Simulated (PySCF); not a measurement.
The aim was a calculation of CH6ClGaO3, singlet, geometry from GFN2-xTB (such geometries of metal compounds can be far from the true shape) with CASSCF(6,4)/STO-3G run with PySCF.

PySCF was given this input:
```python
from pyscf import gto, scf, mcscf
import numpy

mol = gto.Mole()
mol.atom = '''
    Ga   -0.234485    0.337174   -0.200608
    Cl    1.598352    1.349679   -0.221398
    O    -1.286001    0.505890    1.207810
    H    -1.427008    1.338152    1.649952
    O    -1.043802   -0.078345   -1.707743
    H    -0.860103    0.370710   -2.527817
    C     0.245522   -2.436146    1.397154
    O    -0.061694   -1.769335    0.179621
    H    -0.406859   -2.107596    2.208362
    H     1.275411   -2.184913    1.645999
    H     0.155691   -3.516205    1.254796
    H    -0.981232   -1.945861   -0.069114
'''
mol.basis = 'sto-3g'
mol.charge = 0
mol.spin = 0
mol.verbose = 4
mol.build()

mf = scf.RHF(mol)
mf.kernel()
mc = mcscf.CASSCF(mf, 6, 4)
mc.fix_spin_(ss=0.0)
mc.kernel()
occ = numpy.linalg.eigvalsh(mc.fcisolver.make_rdm1(mc.ci, mc.ncas, mc.nelecas))[::-1]
ss = mc.fcisolver.spin_square(mc.ci, mc.ncas, mc.nelecas)[0]
print('natural occupations', occ.round(4), ' <S^2>', round(ss, 4))
```

It wrote (shortened):

```
               |grad[o]|=0.00389  |grad[c]|=0.00315  |ddm|=0.00286  |maxRot[o]|=0.0372
macro iter  32 (  7 JK    2 micro), CASSCF E = -2618.01908364074  dE = -3.50270186e-04  S^2 = 0.0000000
               |grad[o]|=0.00272  |grad[c]|=0.0055  |ddm|=0.00317  |maxRot[o]|=0.051
macro iter  33 (  6 JK    2 micro), CASSCF E = -2618.01921997406  dE = -1.36333327e-04  S^2 = 0.0000000
               |grad[o]|=0.0028  |grad[c]|=0.00224  |ddm|=0.00367  |maxRot[o]|=0.0427
macro iter  34 ( 15 JK    4 micro), CASSCF E = -2618.01860409869  dE =  6.15875369e-04  S^2 = 0.0000000
               |grad[o]|=0.00252  |grad[c]|=0.0136  |ddm|=0.0233  |maxRot[o]|=0.103
macro iter  35 ( 21 JK    4 micro), CASSCF E = -2618.01862363532  dE = -1.95366224e-05  S^2 = 0.0000000
               |grad[o]|=0.00436  |grad[c]|=0.00273  |ddm|=0.00119  |maxRot[o]|=0.00488
macro iter  36 (  7 JK    2 micro), CASSCF E = -2618.01893809457  dE = -3.14459252e-04  S^2 = 0.0000000
               |grad[o]|=0.00335  |grad[c]|=0.00294  |ddm|=0.00249  |maxRot[o]|=0.0368
macro iter  37 (  7 JK    2 micro), CASSCF E = -2618.01918265572  dE = -2.44561152e-04  S^2 = 0.0000000
               |grad[o]|=0.00215  |grad[c]|=0.00434  |ddm|=0.00288  |maxRot[o]|=0.0508
macro iter  38 ( 15 JK    4 micro), CASSCF E = -2618.01854373648  dE =  6.38919244e-04  S^2 = 0.0000000
               |grad[o]|=0.00232  |grad[c]|=0.0136  |ddm|=0.0216  |maxRot[o]|=0.0935
macro iter  39 ( 21 JK    4 micro), CASSCF E = -2618.01855857602  dE = -1.48395411e-05  S^2 = 0.0000000
               |grad[o]|=0.00425  |grad[c]|=0.0025  |ddm|=0.00109  |maxRot[o]|=0.0075
macro iter  40 (  7 JK    2 micro), CASSCF E = -2618.01887667050  dE = -3.18094487e-04  S^2 = 0.0000000
               |grad[o]|=0.00339  |grad[c]|=0.00271  |ddm|=0.00257  |maxRot[o]|=0.0354
macro iter  41 (  7 JK    2 micro), CASSCF E = -2618.01915051596  dE = -2.73845453e-04  S^2 = 0.0000000
               |grad[o]|=0.00234  |grad[c]|=0.00454  |ddm|=0.00292  |maxRot[o]|=0.0497
macro iter  42 ( 15 JK    4 micro), CASSCF E = -2618.01844993666  dE =  7.00579294e-04  S^2 = 0.0000000
               |grad[o]|=0.00247  |grad[c]|=0.0145  |ddm|=0.0221  |maxRot[o]|=0.0926
macro iter  43 ( 21 JK    4 micro), CASSCF E = -2618.01846396011  dE = -1.40234442e-05  S^2 = 0.0000000
               |grad[o]|=0.00439  |grad[c]|=0.00252  |ddm|=0.00104  |maxRot[o]|=0.0123
macro iter  44 (  7 JK    2 micro), CASSCF E = -2618.01880177112  dE = -3.37811016e-04  S^2 = 0.0000000
               |grad[o]|=0.00355  |grad[c]|=0.00275  |ddm|=0.00268  |maxRot[o]|=0.0352
macro iter  45 (  7 JK    2 micro), CASSCF E = -2618.01911147523  dE = -3.09704108e-04  S^2 = 0.0000000
               |grad[o]|=0.00257  |grad[c]|=0.00491  |ddm|=0.00301  |maxRot[o]|=0.0496
macro iter  46 (  6 JK    2 micro), CASSCF E = -2618.01923168481  dE = -1.20209576e-04  S^2 = 0.0000000
               |grad[o]|=0.00266  |grad[c]|=0.00209  |ddm|=0.00358  |maxRot[o]|=0.0421
macro iter  47 ( 15 JK    4 micro), CASSCF E = -2618.01864691087  dE =  5.84773936e-04  S^2 = 0.0000000
               |grad[o]|=0.00236  |grad[c]|=0.0135  |ddm|=0.0237  |maxRot[o]|=0.105
macro iter  48 ( 21 JK    4 micro), CASSCF E = -2618.01866442144  dE = -1.75105629e-05  S^2 = 0.0000000
               |grad[o]|=0.00434  |grad[c]|=0.0027  |ddm|=0.00111  |maxRot[o]|=0.00487
macro iter  49 (  7 JK    2 micro), CASSCF E = -2618.01896679553  dE = -3.02374099e-04  S^2 = 0.0000000
               |grad[o]|=0.00326  |grad[c]|=0.00295  |ddm|=0.00241  |maxRot[o]|=0.0367
macro iter  50 (  7 JK    2 micro), CASSCF E = -2618.01919391029  dE = -2.27114751e-04  S^2 = 0.0000000
               |grad[o]|=0.00206  |grad[c]|=0.00416  |ddm|=0.00283  |maxRot[o]|=0.0507
1-step CASSCF not converged,  50 macro (604 JK 143 micro) steps
CASSCF canonicalization
Density matrix diagonal elements [1.97777035 1.97754474 0.00403656 0.02238283 0.00251441 0.01575112]
CASSCF energy = -2618.01919391029
CASCI E = -2618.01919391029  E(CI) = -4.37798623068556  S^2 = 0.0000000
natural occupations [1.9780e+00 1.9777e+00 2.8000e-02 1.5700e-02 4.0000e-04 2.0000e-04]  <S^2> 0.0
```

### Question
What went wrong, and how is it mended?

### Answer
The numbers of orbitals and electrons are swapped; PySCF takes orbitals first. The run doesn't converge: `1-step CASSCF not converged,  50 macro (604 JK 143 micro) steps`. Mend: CASSCF(mf, 4, 6).
```diff
 mf.kernel()
-mc = mcscf.CASSCF(mf, 6, 4)
+mc = mcscf.CASSCF(mf, 4, 6)
 mc.fix_spin_(ss=0.0)
```
The mended run converges to -2618.00710 Eh.
